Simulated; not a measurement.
`O[Si]1(F)CS1` + `N[SiH](F)CF` → `F[Si]1(F)CS1` + `N[SiH](F)CO`  (redistribution)

Gas-phase electronic energies from the program, PBE0-D4/def2-TZVP geometries. CCSD(T)/CBS is the MP2 limit (def2-TZVPP, def2-QZVPP) plus CCSD(T) − MP2 in def2-TZVPP, frozen cores. DFT in def2-TZVPP. B3LYP here is the variant with VWN-RPA as its local correlation; programs differ in this. HSE06 is defined as in plane-wave codes. Each species was taken in one conformer, which may not be the lowest.

| level | ΔE (kcal/mol) | difference from CCSD(T)/CBS |
| --- | --- | --- |
| LDA (SPW92) | -7.0 | 1.0 |
| PBE-D4 | -6.8 | 1.2 |
| revPBE-D4 | -6.9 | 1.1 |
| BLYP-D4 | -6.6 | 1.4 |
| r2SCAN-D4 | -6.8 | 1.2 |
| B97M-V | -7.2 | 0.8 |
| PBE0-D4 | -7.1 | 0.9 |
| r2SCANh-D4 | -6.9 | 1.1 |
| HSE06-D4 | -7.0 | 1.0 |
| BHLYP-D4 | -7.1 | 0.9 |
| CAM-B3LYP-D4 | -7.0 | 1.0 |
| ωB97X-V | -7.0 | 1.0 |
| ωB97M-V | -7.1 | 0.9 |
| B2PLYP | -7.3 | 0.7 |
| PBE-QIDH | -7.6 | 0.4 |
| PBE | -6.7 | 1.3 |
| revPBE | -6.5 | 1.5 |
| BLYP | -6.5 | 1.5 |
| r2SCAN | -6.8 | 1.2 |
| PBE0 | -7.0 | 1.0 |
| B3LYP | -6.8 | 1.2 |
| r2SCANh | -6.9 | 1.1 |
| r2SCAN0 | -7.1 | 0.9 |
| BHLYP | -7.1 | 0.9 |
| CAM-B3LYP | -7.0 | 1.0 |
| LC-ωPBE | -7.1 | 0.9 |
| RPA@PBE/def2-TZVPP | -7.6 | 0.4 |
| HF/def2-SVP | -6.8 | 1.2 |
| MP2/def2-SVP | -8.8 | -0.8 |
| CCSD/def2-SVP | -8.4 | -0.4 |
| CCSD(T)/def2-SVP | -8.5 | -0.5 |
| HF/def2-TZVPP | -6.9 | 1.1 |
| MP2/def2-TZVPP | -8.2 | -0.2 |
| SCS-MP2/def2-TZVPP | -7.9 | 0.1 |
| CCSD/def2-TZVPP | -7.9 | 0.1 |
| CCSD(T)/def2-TZVPP | -7.8 | 0.2 |
| HF/def2-QZVPP | -7.1 | 0.9 |
| MP2/def2-QZVPP | -8.4 | -0.4 |
| SCS-MP2/def2-QZVPP | -8.1 | -0.1 |
| HF/CBS(def2) | -7.2 | 0.8 |
| CCSD(T)/CBS | -8.0 | 0 |

Largest T1 diagnostic among the species: 0.012.

In def2-TZVPP, CCSD(T) changes the Hartree–Fock value by −0.9 kcal/mol (the triples alone add +0.1 kcal/mol) and MP2 changes it by −1.4 kcal/mol. Leaving LDA and LC-ωPBE aside and taking each functional with its dispersion term where it has one, the values spread over 1.0 kcal/mol, from PBE-QIDH to BLYP-D4.

CCSD(T)/CBS has its own doubt, a few kJ/mol and more with outer-core shells, so smaller differences from it don't rank the levels.

Wall-clock times of runs on species here (7 to 11 atoms): PBE-D4/def2-TZVPP single point (4 runs), 1.1 to 3.3 s each; revPBE-D4/def2-TZVPP single point (4 runs), 0.95 to 2.7 s each; B3LYP-D4/def2-TZVPP single point (4 runs), 1.9 to 6 s each; wB97X-V/def2-TZVPP single point (4 runs), 3 to 11 s each; MP2/def2-QZVPP single point (4 runs), 9 to 24 s each; PBE0-D4/def2-TZVP vibrational analysis (4 runs), 67 s to 2.7 min each. They ran on 2 to 4 threads of various AMD EPYC, Arm Neoverse and Intel Xeon processors (where recorded). Some hosts were shared with other jobs. The program was a development build.
